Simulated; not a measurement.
Reactions of C2H6FNO2 (`COC(N)(O)F`).

Isolated molecules relaxed with PBE0-D4/def2-TZVP; ΔE leaves out vibrations. CCSD(T)/CBS adds triple-zeta CCSD(T) − MP2 to the extrapolated MP2 energy (def2 sets, frozen cores). This one scheme is used for every species, atoms too. DFT in def2-TZVPP. B3LYP here is the variant with VWN-RPA as its local correlation; programs differ in this. Open shells (•) are unrestricted, without spin–orbit coupling. Spin–orbit coupling would lower the free atoms: a little for C, F, O. Bonds to Ge are less sure, by a few kJ/mol each and by 10 to 20 or more in all where they break to atoms, as the def2 sets lack core-valence functions. Scalar relativity is left out up to krypton. One conformer a species, not always the lowest.

```tsv
reaction	B3LYP-D4 (eV)	ωB97X-V (eV)	B2PLYP (eV)	PBE-D4 (eV)
`COC(N)(O)F` + CH₄ → `COC(C)(O)F` + NH₃	0.14	0.14	0.13	0.14
`COC(N)(O)F` + H₂ → `COC(N)O` + H–F	-0.27	-0.20	-0.32	-0.26
`COC(N)(O)F` + H–F → `COC(O)(F)F` + NH₃	-0.02	-0.04	-0.03	-0.01
`COC(N)(O)F` + `C[S][GeH]([F])[F]` → `C[S][Ge]([CH3])([F])[F]` + `NC(O)(O)F`	-0.96	-0.95	-0.98	-0.99
`COC(N)(O)F` → 2 C• + F• + 6 H• + N• + 2 O•	47.85	48.12	47.37	49.51
`COC(N)(O)F` + `C=C(O)[SiH3]` → `C=C([SiH3])OC` + `NC(O)(O)F`	-0.16	-0.15	-0.17	-0.15
`COC(N)(O)F` + H₂O → `NC(O)(O)F` + CH₃OH	0.10	0.09	0.08	0.08
`COC(N)(O)F` → `[CH2]` (triplet) + `NC(O)(O)F`	4.00	4.18	3.95	4.10
`COC(N)(O)F` + H–F → `COC(N)(F)F` + H₂O	0.01	0.01	0.01	0.02
`COC(N)(O)F` + silanol → `NC(O)(F)O[SiH3]` + CH₃OH	0.12	0.14	0.15	0.14
```

Task: Give the CCSD(T)/CBS values in the same order. (Best estimate.)

Result: Computed: 0.07, -0.38, 0.07, -1.04, 47.96, -0.15, 0.14, 4.03, 0.06, 0.14 eV.

Largest T1 diagnostic: 0.013, for `C=C(O)[SiH3]`.

Wall times of runs on species here (2 to 13 atoms): PBE0-D4/def2-TZVPP single point (19 runs), 0.05 to 4.2 s each on 2 to 4 threads, plus one NVIDIA H100 GPU for 2 of the runs; PBE0-D4/def2-TZVP vibrational analysis (13 runs), 0.15 s to 2.5 min each on 2 to 4 threads, plus one NVIDIA H100 GPU for one of the runs. They ran on various AMD EPYC, Arm Neoverse and Intel Xeon processors (where recorded). Some hosts and some GPUs were shared with other jobs. The program was a development build.
